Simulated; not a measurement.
All-electron atom: Mg3+ in [He] 2s1.75 2p5.25 (fractional occupations, a model configuration). All-electron calculation, scalar-relativistic Kohn-Sham, LDA (Slater exchange, Perdew-Wang correlation), spin-polarised, spherical densities, point nucleus; open shells are filled with parallel spins first. Program: a radial shooting solver on a logarithmic mesh with Libxc functionals.

Unscreened Slater integrals over Kohn-Sham orbitals (eV). They are taken over the spin-up orbitals.

F0(2p,2p): 39.129
F2(2p,2p): 17.929
F0(2p,2s): 37.641
G1(2p,2s): 22.540
F0(2p,1s): 55.265
G1(2p,1s): 7.3010
F0(2s,2s): 36.691
F0(2s,1s): 51.931
G0(2s,1s): 4.1375
F0(1s,1s): 195.46

Derived for the open shells (J is the average intra-shell exchange parameter used in DFT+U). 2p: J = F2/5 = 3.586 eV.

Cost: the calculation behind this took 0.07 s of wall time on one thread (processor not recorded).
